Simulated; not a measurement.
Hs17+, configuration [Hg] 5f(5/2: 6, 7/2: 3) 6p(1/2: 2, 3/2: 0) (not the ground configuration).

All-electron calculation, Dirac Kohn-Sham, PBE, spin-unpolarised, spherical densities, finite nucleus; Fermi nuclear charge, rms radius 5.97 fm (estimated from 0.836 A^(1/3) + 0.57 fm). Program: a radial shooting solver on a logarithmic mesh with Libxc functionals.

Energy parts (hartree):
| part | energy |
|---|---|
| total | -42767.7482 |
| kinetic | 58760.2925 |
| electron-nucleus | -115142.8915 |
| Hartree | 14253.2731 |
| exchange-correlation | -638.4223 |

Orbitals (lengths in bohr, moments of r in powers of bohr):
[
 {"orbital": "1s1/2", "occ.": "2", "eigenvalue (hartree)": "-6387.996", "<r>": "0.01052", "<r^2>": "0.0001601", "small-component weight": "1.88e-01"},
 {"orbital": "2s1/2", "occ.": "2", "eigenvalue (hartree)": "-1285.350", "<r>": "0.04319", "<r^2>": "0.002289", "small-component weight": "4.59e-02"},
 {"orbital": "2p1/2", "occ.": "2", "eigenvalue (hartree)": "-1250.478", "<r>": "0.03387", "<r^2>": "0.001497", "small-component weight": "4.64e-02"},
 {"orbital": "2p3/2", "occ.": "4", "eigenvalue (hartree)": "-925.9181", "<r>": "0.04655", "<r^2>": "0.002647", "small-component weight": "3.59e-02"},
 {"orbital": "3s1/2", "occ.": "2", "eigenvalue (hartree)": "-350.1205", "<r>": "0.1139", "<r^2>": "0.01503", "small-component weight": "1.61e-02"},
 {"orbital": "3p1/2", "occ.": "2", "eigenvalue (hartree)": "-333.2653", "<r>": "0.1056", "<r^2>": "0.01319", "small-component weight": "1.61e-02"},
 {"orbital": "3p3/2", "occ.": "4", "eigenvalue (hartree)": "-255.4461", "<r>": "0.1282", "<r^2>": "0.01916", "small-component weight": "1.30e-02"},
 {"orbital": "3d3/2", "occ.": "4", "eigenvalue (hartree)": "-229.0044", "<r>": "0.1095", "<r^2>": "0.01408", "small-component weight": "1.29e-02"},
 {"orbital": "3d5/2", "occ.": "6", "eigenvalue (hartree)": "-215.1003", "<r>": "0.1157", "<r^2>": "0.01561", "small-component weight": "1.23e-02"},
 {"orbital": "4s1/2", "occ.": "2", "eigenvalue (hartree)": "-106.8955", "<r>": "0.2445", "<r^2>": "0.06772", "small-component weight": "6.20e-03"},
 {"orbital": "4p1/2", "occ.": "2", "eigenvalue (hartree)": "-98.76177", "<r>": "0.2403", "<r^2>": "0.06597", "small-component weight": "6.12e-03"},
 {"orbital": "4p3/2", "occ.": "4", "eigenvalue (hartree)": "-76.88137", "<r>": "0.2819", "<r^2>": "0.09032", "small-component weight": "4.93e-03"},
 {"orbital": "4d3/2", "occ.": "4", "eigenvalue (hartree)": "-64.17303", "<r>": "0.2737", "<r^2>": "0.08630", "small-component weight": "4.70e-03"},
 {"orbital": "4d5/2", "occ.": "6", "eigenvalue (hartree)": "-60.49922", "<r>": "0.2850", "<r^2>": "0.09335", "small-component weight": "4.45e-03"},
 {"orbital": "4f5/2", "occ.": "6", "eigenvalue (hartree)": "-43.80230", "<r>": "0.2647", "<r^2>": "0.08100", "small-component weight": "4.10e-03"},
 {"orbital": "4f7/2", "occ.": "8", "eigenvalue (hartree)": "-42.73602", "<r>": "0.2700", "<r^2>": "0.08412", "small-component weight": "3.99e-03"},
 {"orbital": "5s1/2", "occ.": "2", "eigenvalue (hartree)": "-35.83268", "<r>": "0.4851", "<r^2>": "0.2633", "small-component weight": "2.31e-03"},
 {"orbital": "5p1/2", "occ.": "2", "eigenvalue (hartree)": "-32.26349", "<r>": "0.4941", "<r^2>": "0.2743", "small-component weight": "2.21e-03"},
 {"orbital": "5p3/2", "occ.": "4", "eigenvalue (hartree)": "-26.05928", "<r>": "0.5735", "<r^2>": "0.3686", "small-component weight": "1.76e-03"},
 {"orbital": "5d3/2", "occ.": "4", "eigenvalue (hartree)": "-20.78989", "<r>": "0.6058", "<r^2>": "0.4146", "small-component weight": "1.54e-03"},
 {"orbital": "5d5/2", "occ.": "6", "eigenvalue (hartree)": "-19.85842", "<r>": "0.6286", "<r^2>": "0.4460", "small-component weight": "1.45e-03"},
 {"orbital": "6s1/2", "occ.": "2", "eigenvalue (hartree)": "-15.01617", "<r>": "0.9318", "<r^2>": "0.9620", "small-component weight": "8.12e-04"},
 {"orbital": "6p1/2", "occ.": "2", "eigenvalue (hartree)": "-13.61285", "<r>": "0.9738", "<r^2>": "1.053", "small-component weight": "7.51e-04"},
 {"orbital": "5f5/2", "occ.": "6", "eigenvalue (hartree)": "-13.58593", "<r>": "0.7071", "<r^2>": "0.5720", "small-component weight": "1.10e-03"},
 {"orbital": "5f7/2", "occ.": "3", "eigenvalue (hartree)": "-13.37790", "<r>": "0.7188", "<r^2>": "0.5907", "small-component weight": "1.07e-03"},
 {"orbital": "6p3/2", "occ.": "0", "eigenvalue (hartree)": "-11.85813", "<r>": "1.107", "<r^2>": "1.358", "small-component weight": "6.16e-04"}
]

The highest occupied level is 5f7/2 at -364.03 eV. The electron density at the nucleus is 2.461e+07 e/bohr^3. Summed over all electrons, <r^2> = 19.11 bohr^2, which gives a Langevin (diamagnetic) susceptibility term of -15.1 x 10^-6 cm^3/mol. The density falls to 0.001 e/bohr^3 at r = 2.00 bohr.

Time and hardware: the calculation behind this took 0.2 s on one thread (processor not recorded).
